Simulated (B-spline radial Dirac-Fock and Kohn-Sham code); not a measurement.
These are calculated numbers from a radial B-spline solver; the model is ΔSCF Dirac-Fock with Breit, self-energy and vacuum polarisation, finite nucleus, configuration average. Correlation energy is missing from these numbers.

**Question.** Identify the element and charge state from the binding energies below (tabulated ground configuration; the least bound level is included).

| level | binding energy (eV) |
| --- | --- |
| L1 | 30426.4 |
| L3 | 24015.2 |
| M2 | 10072.0 |
| M4 | 8117.5 |
| M5 | 7857.9 |
| N3 | 4294.6 |
| N4,5 | 3982.3 |

**Answer.** Es⁶¹⁺: Z = 99 with 38 electrons, [Kr] 4d2.

**Question.** An atom or ion in its tabulated ground configuration has these computed binding energies (the last is its least bound level). Which is it?

| level | binding energy (eV) |
| --- | --- |
| M5 | 3058.7 |
| N1 | 1363.8 |
| N2 | 1226.9 |
| N4 | 865.6 |
| N6 | 549.5 |
| N7 | 543.5 |
| O2,3 | 440.6 |

**Answer.** Po¹⁷⁺: Z = 84 with 67 electrons, [Kr] 4d10 4f14 5s2 5p5.

**Question.** An atom or ion in its tabulated ground configuration has these computed binding energies (the last is its least bound level). Which is it?

```
level  binding energy (eV)
    K             146191.4
   L1              36071.4
 L2,3              31827.9
```

**Answer.** Cf⁹⁰⁺: Z = 98 with 8 electrons, [He] 2s2 2p4. The hydrogen-like estimate √(E/Ry) = 103.7 for the K level lies 5.7 above Z (screening lowers it, relativity raises it); the outermost level, at 31827.9 eV, points to the charge.
